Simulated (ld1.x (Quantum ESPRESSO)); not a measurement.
## Fr: ultrasoft pseudisation with LDA (PZ), scalar-relativistic reference atom.

Fr, ultrasoft, made with ld1.x (Quantum ESPRESSO) 7.5 (LDA (PZ), scalar-relativistic). Core [Xe] 4f14 5d10 6s2, reference 6p6 6d1 7s0 7p0. Waves: 7s (bound, empty): rcut 4.25, rcutus 4.60 bohr; 7s channel at 4.45 Ry: rcut 4.25, rcutus 4.60 bohr; 6p (bound): rcut 3.05, rcutus 4.20 bohr; 7p (bound, empty): rcut 3.05, rcutus 4.20 bohr; 6d (bound): rcut 3.45, rcutus 4.75 bohr; 6d channel at 1.45 Ry: rcut 3.45, rcutus 4.75 bohr. Local part: all-electron potential smoothed inside 4.55 bohr (lloc = -1). Core correction: none. Augmentation charge: PSQ, inside the norm-conserving radii.

* Cutoffs needed: 6 Ry and 6 Ry (the cutoffs (Ry, on a coarse ladder) from which the occupation-weighted sum of valence levels, in a spherical-Bessel basis at the reference potential, stays within 10 and 1 mRy of its value at 400 Ry)
* Ghost test: no extra level below or beside the all-electron valence levels (s, p, d, f tested) (spherical-Bessel basis up to 400 Ry, 20 bohr box)
* Configuration tests: test run stopped at test 1 of 8 (negative rho)
* Lowest eigenvalue of the overlap operator: 0.02 (p channel)
* Density cutoff estimated by the generator: 35 Ry

Time and hardware: the calculation behind this needed 3.7 s of wall time on one thread (processor not recorded).
